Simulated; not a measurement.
Born–Oppenheimer molecular dynamics of C₄H₁₂AlCl (18 atoms, charge 0, multiplicity 1). It starts at the highest image of a converged band, a first-order saddle point between two minima.

These are results of RHF/6-31G* in the program, not measurements.

| Property | Result |
| --- | --- |
| ensemble | NVE (velocity Verlet) |
| time step | 0.5 fs |
| steps asked | 200 |
| starting velocities drawn for | 300 K |
| seed | 3828 |

Frames 2.5 fs apart, positions in Å.

Velocities at 0 fs (Å/ps):

```
Al -4.38 2.55 -3.21
H 20.55 11.43 -20.59
C -0.82 -4.63 -2.15
H 2.42 8.86 -6.16
H 1.89 -21.59 -2.10
C 0.16 -6.75 5.50
H -33.13 12.18 10.29
H 3.73 -14.49 13.47
H -5.39 3.29 26.52
C 0.11 2.56 -3.38
H -22.20 20.31 -7.51
H 7.52 2.89 20.10
C -0.06 2.76 0.82
H -13.21 -27.56 -15.23
H 1.23 9.07 34.05
H -5.51 -8.57 18.79
Cl 4.64 0.23 -0.29
H 3.67 -0.07 15.25
```

```xyz
18
Properties=species:S:1:pos:R:3 time_fs=0 energy_less_start_eV=0.000 T=300
Al -0.046 0.361 -0.069
H -0.150 0.695 1.492
C 1.732 0.359 -0.948
H 1.867 -0.621 -1.408
H 1.681 1.040 -1.798
C 2.959 0.704 -0.066
H 3.680 -0.108 -0.055
H 3.477 1.583 -0.437
H 2.700 0.907 0.969
C -1.732 0.118 -1.087
H -2.277 -0.720 -0.647
H -2.366 0.985 -0.892
C -1.609 -0.093 -2.605
H -2.580 -0.218 -3.079
H -1.124 0.751 -3.089
H -1.021 -0.975 -2.842
Cl 0.179 -2.708 1.211
H 0.102 -2.213 2.375
18
Properties=species:S:1:pos:R:3 time_fs=2.5 energy_less_start_eV=0.236 T=188
Al -0.057 0.367 -0.077
H -0.100 0.725 1.445
C 1.730 0.347 -0.953
H 1.875 -0.607 -1.424
H 1.686 0.994 -1.809
C 2.957 0.688 -0.051
H 3.618 -0.101 -0.028
H 3.489 1.551 -0.406
H 2.689 0.912 1.020
C -1.733 0.124 -1.095
H -2.332 -0.673 -0.664
H -2.347 0.995 -0.845
C -1.611 -0.087 -2.603
H -2.599 -0.280 -3.110
H -1.119 0.775 -3.012
H -1.033 -0.993 -2.796
Cl 0.191 -2.708 1.211
H 0.112 -2.217 2.404
18
Properties=species:S:1:pos:R:3 time_fs=5 energy_less_start_eV=0.224 T=192
Al -0.067 0.373 -0.086
H -0.058 0.761 1.425
C 1.727 0.337 -0.955
H 1.887 -0.627 -1.440
H 1.694 0.982 -1.835
C 2.946 0.679 -0.032
H 3.629 -0.175 0.002
H 3.510 1.537 -0.385
H 2.685 0.903 1.009
C -1.736 0.130 -1.100
H -2.377 -0.644 -0.672
H -2.324 1.014 -0.820
C -1.617 -0.084 -2.601
H -2.564 -0.306 -3.113
H -1.110 0.801 -2.977
H -1.034 -0.990 -2.759
Cl 0.202 -2.707 1.212
H 0.124 -2.237 2.393
18
Properties=species:S:1:pos:R:3 time_fs=7.5 energy_less_start_eV=0.331 T=142
Al -0.075 0.378 -0.096
H -0.030 0.805 1.434
C 1.726 0.327 -0.957
H 1.897 -0.657 -1.438
H 1.707 0.991 -1.848
C 2.935 0.668 -0.014
H 3.641 -0.237 0.034
H 3.530 1.520 -0.372
H 2.671 0.889 0.980
C -1.744 0.136 -1.100
H -2.402 -0.630 -0.672
H -2.298 1.045 -0.827
C -1.623 -0.083 -2.598
H -2.518 -0.292 -3.107
H -1.109 0.802 -2.993
H -1.012 -0.967 -2.740
Cl 0.214 -2.705 1.212
H 0.138 -2.261 2.373
18
Properties=species:S:1:pos:R:3 time_fs=10 energy_less_start_eV=0.128 T=238
Al -0.082 0.382 -0.106
H -0.018 0.850 1.451
C 1.725 0.317 -0.961
H 1.899 -0.665 -1.410
H 1.726 0.994 -1.825
C 2.930 0.650 -0.003
H 3.599 -0.216 0.064
H 3.535 1.482 -0.360
H 2.630 0.885 1.008
C -1.758 0.142 -1.095
H -2.404 -0.622 -0.665
H -2.274 1.081 -0.865
C -1.621 -0.081 -2.591
H -2.538 -0.261 -3.127
H -1.123 0.771 -3.043
H -0.972 -0.937 -2.743
Cl 0.225 -2.704 1.212
H 0.150 -2.270 2.393
18
Properties=species:S:1:pos:R:3 time_fs=12.5 energy_less_start_eV=0.276 T=168
Al -0.087 0.387 -0.116
H -0.024 0.887 1.449
C 1.726 0.308 -0.965
H 1.894 -0.668 -1.378
H 1.747 0.995 -1.789
C 2.924 0.630 0.006
H 3.551 -0.183 0.097
H 3.531 1.441 -0.349
H 2.580 0.887 1.044
C -1.775 0.149 -1.087
H -2.399 -0.617 -0.648
H -2.263 1.115 -0.920
C -1.615 -0.078 -2.584
H -2.579 -0.228 -3.145
H -1.140 0.739 -3.108
H -0.935 -0.912 -2.765
Cl 0.237 -2.704 1.212
H 0.161 -2.274 2.426
18
Properties=species:S:1:pos:R:3 time_fs=15 energy_less_start_eV=0.206 T=201
Al -0.090 0.391 -0.123
H -0.049 0.913 1.418
C 1.729 0.300 -0.963
H 1.887 -0.693 -1.368
H 1.770 1.009 -1.781
C 2.909 0.615 0.017
H 3.565 -0.239 0.141
H 3.531 1.423 -0.346
H 2.551 0.881 1.023
C -1.792 0.160 -1.079
H -2.405 -0.614 -0.624
H -2.275 1.136 -0.973
C -1.611 -0.077 -2.583
H -2.570 -0.206 -3.121
H -1.151 0.733 -3.159
H -0.927 -0.899 -2.797
Cl 0.248 -2.702 1.212
H 0.175 -2.291 2.422
18
Properties=species:S:1:pos:R:3 time_fs=17.5 energy_less_start_eV=0.290 T=161
Al -0.092 0.396 -0.130
H -0.086 0.928 1.370
C 1.732 0.293 -0.958
H 1.876 -0.717 -1.379
H 1.790 1.016 -1.793
C 2.891 0.600 0.029
H 3.581 -0.306 0.184
H 3.528 1.414 -0.342
H 2.538 0.878 0.981
C -1.805 0.174 -1.073
H -2.422 -0.600 -0.605
H -2.311 1.139 -1.007
C -1.607 -0.077 -2.588
H -2.536 -0.210 -3.072
H -1.161 0.748 -3.166
H -0.951 -0.906 -2.827
Cl 0.259 -2.701 1.213
H 0.191 -2.314 2.398
18
Properties=species:S:1:pos:R:3 time_fs=20 energy_less_start_eV=0.153 T=227
Al -0.092 0.401 -0.136
H -0.131 0.941 1.332
C 1.735 0.286 -0.953
H 1.860 -0.708 -1.398
H 1.803 0.991 -1.795
C 2.879 0.578 0.038
H 3.535 -0.297 0.212
H 3.514 1.387 -0.328
H 2.512 0.895 0.998
C -1.816 0.190 -1.071
H -2.442 -0.570 -0.601
H -2.366 1.129 -1.017
C -1.600 -0.075 -2.594
H -2.554 -0.247 -3.048
H -1.171 0.771 -3.124
H -0.987 -0.934 -2.845
Cl 0.271 -2.700 1.213
H 0.206 -2.325 2.409
18
Properties=species:S:1:pos:R:3 time_fs=22.5 energy_less_start_eV=0.290 T=161
Al -0.091 0.406 -0.142
H -0.177 0.958 1.324
C 1.736 0.277 -0.950
H 1.846 -0.685 -1.418
H 1.809 0.949 -1.788
C 2.871 0.556 0.046
H 3.467 -0.265 0.233
H 3.499 1.351 -0.310
H 2.486 0.915 1.038
C -1.822 0.206 -1.073
H -2.460 -0.539 -0.610
H -2.424 1.116 -1.008
C -1.595 -0.074 -2.600
H -2.599 -0.291 -3.051
H -1.174 0.800 -3.065
H -1.018 -0.968 -2.845
Cl 0.282 -2.699 1.213
H 0.219 -2.328 2.443
18
Properties=species:S:1:pos:R:3 time_fs=25 energy_less_start_eV=0.268 T=171
Al -0.090 0.412 -0.148
H -0.218 0.977 1.345
C 1.734 0.268 -0.946
H 1.840 -0.690 -1.440
H 1.811 0.931 -1.795
C 2.856 0.543 0.058
H 3.455 -0.320 0.269
H 3.506 1.325 -0.301
H 2.482 0.912 1.031
C -1.826 0.222 -1.081
H -2.472 -0.528 -0.624
H -2.466 1.107 -0.992
C -1.601 -0.077 -2.603
H -2.593 -0.307 -3.054
H -1.168 0.828 -3.025
H -1.030 -0.981 -2.824
Cl 0.293 -2.698 1.213
H 0.234 -2.340 2.446
18
Properties=species:S:1:pos:R:3 time_fs=27.5 energy_less_start_eV=0.309 T=152
Al -0.090 0.419 -0.153
H -0.248 0.990 1.369
C 1.728 0.258 -0.944
H 1.843 -0.716 -1.448
H 1.809 0.943 -1.807
C 2.839 0.533 0.074
H 3.460 -0.400 0.306
H 3.529 1.302 -0.298
H 2.486 0.895 1.000
C -1.830 0.236 -1.091
H -2.466 -0.537 -0.638
H -2.479 1.107 -0.980
C -1.616 -0.081 -2.603
H -2.548 -0.287 -3.065
H -1.160 0.825 -3.018
H -1.017 -0.966 -2.787
Cl 0.304 -2.696 1.214
H 0.250 -2.360 2.419
```

Of the whole run (100 fs, mean temperature of the second half 208 K): The conserved energy stayed within 0.22 meV per atom of its start (net change 0.16 meV per atom), so the integration is sound. A run of 0.1 ps of so small a system gives no equilibrium averages. The orbitals stay closed-shell, which can raise the energy where a bond breaks towards radicals; this wasn't checked here.

The run took 8.5 min on 2 threads of Arm Neoverse V1, with other jobs on the host, peak memory 0.3 GiB.
